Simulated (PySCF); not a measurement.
Bonds (- single, = double, # triple, : aromatic): F1-C2 1.367 Å, C2-C3 1.458 Å, C3#C4 1.218 Å, C4-Si5 1.825 Å, Si5-F6 1.623 Å. C2 carries H7, H8; Si5 carries H9, H10.

Geometry: PBE0-D3(BJ)/def2-SVP; GIAO shifts from PySCF 2.14, gas phase, non-relativistic, averaged over equivalent atoms.

At PBE0/cc-pVDZ (108 basis functions, 13 s wall time on 1 thread of an Arm Neoverse N1, shared host):
```json
{"atoms": "F6", "δ (ppm)": "-196.2"}
{"atoms": "F1", "δ (ppm)": "-232.0"}
{"atoms": "C3", "δ (ppm)": "105.6"}
{"atoms": "C4", "δ (ppm)": "85.6"}
{"atoms": "C2", "δ (ppm)": "67.3"}
{"atoms": "Si5", "δ (ppm)": "-29.3"}
{"atoms": "H9/H10", "δ (ppm)": "5.09"}
{"atoms": "H7/H8", "δ (ppm)": "4.95"}
```

Chemical shifts δ = σref − σ; ¹⁹F (200.93 ppm) against CFCl3; ¹³C (196.75 ppm), ²⁹Si (418.61 ppm), ¹H (31.29 ppm) against TMS, all at this level.

Problem. What do these become at HF/pcSseg-2?

Solution. 
| atoms | δ at HF/pcSseg-2 | change |
| --- | --- | --- |
| F6 | -154.3 | +41.9 |
| F1 | -198.0 | +34.0 |
| C3 | 111.5 | +5.9 |
| C4 | 93.4 | +7.8 |
| C2 | 64.3 | -3.0 |
| Si5 | -42.1 | -12.8 |
| H9/H10 | 4.66 | -0.43 |
| H7/H8 | 4.66 | -0.29 |

Scale: ¹⁹F (σ = 245.28 ppm) against CFCl3; ¹³C (σ = 191.47 ppm) and ²⁹Si (σ = 382.96 ppm) and ¹H (σ = 31.68 ppm) vs TMS (reference shieldings calculated alike).

The largest change is at F6 (fluorine bonded to Si). Cost: 279 basis functions, 12 s wall time on 1 thread of an AMD EPYC 9R45, shared host. The order of the carbon signals is the same at both levels.

Unscaled 19F shifts against computed CFCl3 carry errors that often reach 10 to 50 ppm.
